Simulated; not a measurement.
Reactions of `[CH3][Hf]([F])([F])[F]`.

Computed with an electronic-structure code on PBE0-D4/def2-TZVP structures; ΔE is electronic, products minus reactants. CBS: MP2 limit from def2 TZ/QZ plus the TZ coupled-cluster correction, frozen cores. This one scheme is used for every species. Functionals use def2-TZVPP. Elements past krypton have def2 core potentials. For Br, Ga, Hf, I, Nb, Se, Te outer-core shells are correlated without core-valence functions, which leaves a few kJ/mol of doubt a bond. Scalar relativity is left out up to krypton. One conformer a species, not always the lowest. Close contacts that the SMILES don't draw, and that count in the energies: H···Hf 2.70 Å in `C[S][Hf]([F])([F])[F]`; Ga···S 2.70 Å in `N[SiH](S)[GaH2]`.

```
                                                                                                     reaction  CCSD(T)/CBS(def2) (kJ/mol)
                        `[CH3][Hf]([F])([F])[F]` + `C[SiH](F)CO` → `[CH3][Hf]([CH3])([F])[F]` + `OC[SiH](F)F`                           ?
                                  `[CH3][Hf]([F])([F])[F]` + `NB(Br)Br` → `[F][Hf]([F])([F])[Br]` + `CB(N)Br`                        -132
                                          `[CH3][Hf]([F])([F])[F]` + `CSBO` → `C[S][Hf]([F])([F])[F]` + `CBO`                         -56
                                                `[CH3][Hf]([F])([F])[F]` + H–F → `[F][Hf]([F])([F])[F]` + CH₄                        -212
                        `[CH3][Hf]([F])([F])[F]` + `CC([SeH])[TeH]` → `[F][Hf]([F])([F])[SeH]` + `CC(C)[TeH]`                           ?
`[CH3][Hf]([F])([F])[F]` + `[S]=[Nb]([Cl])([Cl])[Cl]` → `[CH3][Hf]([F])([F])[Cl]` + `[F][Nb](=[S])([Cl])[Cl]`                          18
                          `[CH3][Hf]([F])([F])[F]` + `N[SiH](F)Cl` → `[NH2][Hf]([F])([F])[F]` + `C[SiH](F)Cl`                         -39
                   `[CH3][Hf]([F])([F])[F]` + `N[SiH](S)[GaH2]` → `[F][Hf]([F])([F])[SH]` + `C[SiH](N)[GaH2]`                           ?
                                  `[CH3][Hf]([F])([F])[F]` + `COC(Cl)I` → `[F][Hf]([F])([F])[I]` + `COC(C)Cl`                        -219
                                          `[CH3][Hf]([F])([F])[F]` + `CNC` → `C[N](C)[Hf]([F])([F])[F]` + CH₄                        -111
```

Task: Fill in the missing values. (An estimate is asked.)

Result: Computed: `[CH3][Hf]([F])([F])[F]` + `C[SiH](F)CO` → `[CH3][Hf]([CH3])([F])[F]` + `OC[SiH](F)F`: +78.5 kJ/mol; `[CH3][Hf]([F])([F])[F]` + `CC([SeH])[TeH]` → `[F][Hf]([F])([F])[SeH]` + `CC(C)[TeH]`: -136.3 kJ/mol; `[CH3][Hf]([F])([F])[F]` + `N[SiH](S)[GaH2]` → `[F][Hf]([F])([F])[SH]` + `C[SiH](N)[GaH2]`: -46.1 kJ/mol.

Largest T1 diagnostic: 0.022, for `[F][Nb](=[S])([Cl])[Cl]`.

Wall times of runs on species here (2 to 13 atoms): PBE0-D4/def2-TZVPP single point (30 runs), 0.15 to 8.5 s each on 2 to 4 threads, plus one NVIDIA H100 GPU for one of the runs; PBE0-D4/def2-TZVP relaxation (30 runs), 0.76 s to 2 min each on 2 to 4 threads, plus one NVIDIA H100 GPU for 4 of the runs; CCSD(T)/def2-TZVPP single point (30 runs), 0.25 s to 5.9 min each on 2 to 4 threads, plus one NVIDIA H100 GPU for 4 of the runs; PBE0-D4/def2-TZVP vibrational analysis (27 runs), 1.2 s to 4.3 min each on 2 to 4 threads, plus one NVIDIA H100 GPU for 3 of the runs. They ran on various AMD EPYC, Arm Neoverse and Intel Xeon processors (where recorded). Some hosts and some GPUs were shared, so the times are rough. The program was a development build.
